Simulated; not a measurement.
Geometry (Å), basis def2-TZVPD:
```xyz
2

Sr     0.00000     0.00000    -0.33688
O      0.00000     0.00000     1.60017
```

Output of a run of the program:

```
WARN dft: RAYON_NUM_THREADS=1 ignored (pool sized by the plan → 1); use --threads N
Functional definition: BHLYP
integrals: 0.02 GiB planned
547 factors; their error is unknown
mean field: 0.20 GiB planned
mean field evaluation 1: about -2876.7233 eV, gradient 2.7e1 eV
mean field evaluation 2: about -2866.7259 eV, gradient 6.0e1 eV
mean field evaluation 4: about -2879.9270 eV, gradient 1.3e0 eV
mean field evaluation 8: about -2879.8397 eV, gradient 8.6e-1 eV
mean field evaluation 16: about -2880.2876 eV, gradient 7.9e-3 eV
mean field -2880.28755506 eV, -105.8486153194 hartree, gradient 2.8e-5 eV, S^2 0.750757; 2 other end points of the search recorded, 0 dependent functions left out
reference -2880.28766289 eV, -105.8486192820 hartree; 10, 9 occupied and 63, 64 virtual orbitals, 547 factors
Total energy: -2880.28766289 eV, -105.8486192820 hartree
```

Q: Write an input that produces this run.

A: This is not unique; one that fits is 
Input:
```yaml
crystal:
  periodic: [false, false, false]
  atoms:
    - {symbol: Sr, position_ang: [-0.00000000, -0.00000000, -0.33687817]}
    - {symbol: O, position_ang: [0.00000000, 0.00000000, 1.60017132]}
basis:
  gaussian:
    orbitals: def2-TZVPD
hamiltonian:
  xc: {name: BHLYP}
total_charge: -1
magnetization: {spin_polarized: true, initial_magnetization: 1}
```
